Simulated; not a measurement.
Reactions of `P[SiH2][GaH2]`.

Isolated molecules relaxed with PBE0-D4/def2-TZVP; ΔE leaves out vibrations. CBS: MP2 limit from def2 TZ/QZ plus the TZ coupled-cluster correction, frozen cores. This one scheme is used for every species. def2 core potentials past Kr. For Ga, I outer-core shells are correlated without core-valence functions, which leaves a few kJ/mol of doubt a bond. Scalar relativity is left out up to krypton. One conformer a species, not always the lowest.

(1) Order these by ΔE at CCSD(T)/CBS, lowest first. (Best estimate.)
A. `P[SiH2][GaH2]` + `N[SiH3]` → `N[SiH2]P` + `[SiH3][GaH2]`
B. `P[SiH2][GaH2]` + `[CH3][AlH][O][SiH3]` → `[CH3][AlH][O][SiH2][GaH2]` + `[SiH3]P`
C. `P[SiH2][GaH2]` + HI → `[GaH2][I]` + `[SiH3]P`
D. `P[SiH2][GaH2]` + PH₃ → `PP` + `[SiH3][GaH2]`
E. `P[SiH2][GaH2]` + `N=C=O` → `O=C=NP` + `[SiH3][GaH2]`
F. `P[SiH2][GaH2]` + NH₃ → `N[SiH2]P` + `[GaH3]`

Largest T1 diagnostic: 0.018, for `N=C=O`.

## Answers

(1) C (-125.3 kJ/mol), F (-17.1 kJ/mol), A (+3.6 kJ/mol), B (+14.4 kJ/mol), D (+22.8 kJ/mol), E (+36.0 kJ/mol).

Wall-clock times of runs on species here: PBE0-D4/def2-TZVP vibrational analysis (15 runs), 3.6 s to 3.6 min each. They ran on 2 to 4 threads of various AMD EPYC and Arm Neoverse processors (where recorded), plus one NVIDIA H100 GPU for one of the runs. Some shared hosts and GPUs; development build.
